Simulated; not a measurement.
Reactions of CH8FNSi2 (`C[SiH2]N[SiH2]F`).

Calculated with an electronic-structure code (gas phase, PBE0-D4/def2-TZVP geometries, no zero-point term in ΔE). CCSD(T)/CBS is the MP2 limit (def2-TZVPP, def2-QZVPP) plus CCSD(T) − MP2 in def2-TZVPP, frozen cores. This one scheme is used for every species. One conformer a species, not always the lowest.

Task: Order these by ΔE at CCSD(T)/CBS, lowest first. (An estimate is asked.)
A. `C[SiH2]N[SiH2]F` + `CBO` → `CBO[SiH2]F` + `C[SiH2]N`
B. `C[SiH2]N[SiH2]F` + `PS` → `C[SiH2]SP` + `N[SiH2]F`
C. `C[SiH2]N[SiH2]F` + `OC(F)(F)F` → `C[SiH2]OC(F)(F)F` + `N[SiH2]F`
D. `C[SiH2]N[SiH2]F` + `CO[SiH2]S` → `CO[SiH2]S[SiH2]F` + `C[SiH2]N`

Result: C (-0.38 eV), A (-0.21 eV), B (-0.06 eV), D (+0.13 eV).

Largest T1 diagnostic: 0.012, for `CBO`.

Wall times of runs on species here: PBE0-D4/def2-TZVP vibrational analysis (7 runs), 20 s to 1.8 min each. They ran on 2 to 4 threads of various AMD EPYC and Arm Neoverse processors (where recorded), plus one NVIDIA H100 GPU for one of the runs. Some shared hosts and GPUs; development build.
